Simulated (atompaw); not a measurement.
PBE PAW (atompaw) dataset for tantalum (Ta), scalar-relativistic all-electron reference.

Input for atompaw 4.2.0.5:

```
Ta 73
GGA-PBE scalarrelativistic loggrid 2001 logderivrange -2 5 176
6 6 5 4 0 0
6 1 0
5 2 3
0 0 0
c
c
c
c
c
v
c
c
c
c
v
c
c
v
c
2
3.00 2.45 2.15 2.00
y
0.05
n
y
1.55
n
y
0.4
n
bloechl sinc
bessel
PWSCFOUT
UPFDX 0.0125d0 UPFXMIN -7.d0 UPFZMESH 73.d0
END
```

Command:

```bash
atompaw < Ta.input > Ta.log
```

The program printed (summary file):

```
[... start of the log left out ...]
   Valence                  :     -635.43723314583156

 PAW parameters:
       lmax =            2
         rc =    3.0157205243774672
        irc =         1521
   rc_shape =    2.4570141497412199
    rc_vloc =    2.1579984657412172
    rc_core =    2.0018130989977503
   Vloc: truncated form - Vps(r)=A.sin(qr)/r for r<rc
   Projector type: Bloechl + Gram-Schmidt ortho.
   Sinc^2 compensation charge shape zeroed at   2.4570E+00

 Number of basis functions     6
 No.   n  nodes  l      Energy         Cp coeff         Occ
  1    6    5    0   -0.4000194E+00 -0.6105165E+01  0.2000000E+01
  2  999    6    0    0.5000000E-01  0.1650056E+01  0.0000000E+00
  3    6    4    1   -0.1022421E+00 -0.9615029E+01  0.0000000E+00
  4  999    5    1    0.1550000E+01  0.4282323E+01  0.0000000E+00
  5    5    2    2   -0.2639243E+00  0.3730631E+01  0.3000000E+01
  6  999    3    2    0.4000000E+00  0.4531124E+01  0.0000000E+00

 Eigenvalues of overlap operator (in the basis of projectors):
    1       -5.57384459E-03
    2        4.48341389E-02
    3        9.89786519E-02
    4        1.83870859E+00
    5        4.07308908E+00
    6        2.15978689E+01

The overlap operator has at least one negative eigenvalue!
It might be not positive definite...
Program is stopping.
This probably means that your projectors are too similar
or that your PAW basis is incomplete.
Advice: try to change your input parameters (f.i. : reference energies).
```

The run stopped because the overlap operator built from these waves and projectors is not positive definite.

The run took about 13 s on one core of a shared server CPU.
